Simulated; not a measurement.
A structure relaxed at PBE-D4/def2-SVP, charge 0, triplet:

```xyz
37

C    -1.2157   -1.3752    0.9438
C    -2.4853   -2.0759    0.5097
C    -1.1999   -0.7307    2.2160
C    -0.1225    0.0150    2.7129
C    -0.2302    0.6048    4.1325
C     0.6717   -0.0474   -2.7101
C     0.9133   -0.6787   -4.0672
C    -0.5216    0.7057   -2.5162
C    -0.8752    1.3340   -1.3111
C    -2.2574    2.0132   -1.2273
F     0.7443    0.0946    4.9244
F    -1.4148    0.3539    4.7354
F    -0.0636    1.9460    4.0994
F    -3.0751    1.2759   -0.4294
F    -2.8732    2.1382   -2.4272
F    -2.1633    3.2432   -0.6854
N     2.5831   -1.5421    0.4586
N     2.5551    1.6438    0.3045
Ni    1.2260    0.0242    0.1605
O    -0.2526   -1.3846    0.1131
O     0.9883    0.2882    2.1531
O     1.5554   -0.2669   -1.8223
O    -0.2276    1.3975   -0.2201
H     3.0730   -1.7370   -0.4252
H     1.9891   -2.3586    0.6571
H     3.2771   -1.4774    1.2140
H     3.5087    1.6111   -0.0780
H     2.6144    1.8624    1.3094
H     2.0718    2.4355   -0.1409
H    -2.2426   -2.9072   -0.1789
H    -3.1000   -1.3407   -0.0527
H    -3.0880   -2.4429    1.3620
H    -2.0900   -0.8215    2.8499
H     0.6166   -1.7486   -4.0231
H     1.9941   -0.6504   -4.3065
H     0.3345   -0.1949   -4.8761
H    -1.2182    0.7935   -3.3588
```

Give its formula, name or SMILES.

cis-Ni(NH3)2(tfac)2 (C10H14F6N2NiO4).

Summarise the bond lengths by kind (pairs closer than 1.2 times the sum of covalent radii, bridged metal pairs left out).

8 × C–C 1.40 to 1.54 Å; 6 × C–F 1.35 to 1.36 Å; 4 × Ni–O 2.02 to 2.04 Å; 4 × C–O 1.27 Å; 2 × N–Ni 2.09 to 2.10 Å; 8 × C–H 1.10 to 1.11 Å; 6 × H–N 1.03 Å. The metal has 6 neighbours: N 2.09 Å, N 2.10 Å, O 2.04 Å, O 2.02 Å, O 2.03 Å, O 2.04 Å.

Single mean-field runs in def2-SVP are fitted with def2-universal-jkfit. Another isomer (triplet) lies 0.03 eV lower at PBE0-D4/def2-TZVP; other spin states weren't run for this one.

Timing: the PBE-D4/def2-SVP relaxation behind this (37 atoms in its input) took 4.1 min (wall time) on one NVIDIA H100 GPU, with 2 threads of AMD EPYC 7R13. Command: `dft run in.yaml --threads 2 --pin off --events-out ev --progress --plain --max-ram 32768MiB --backend cuda --devices 0, --max-vram 18GiB`. The host and GPU were shared, so the time is rough. The program was a development build.
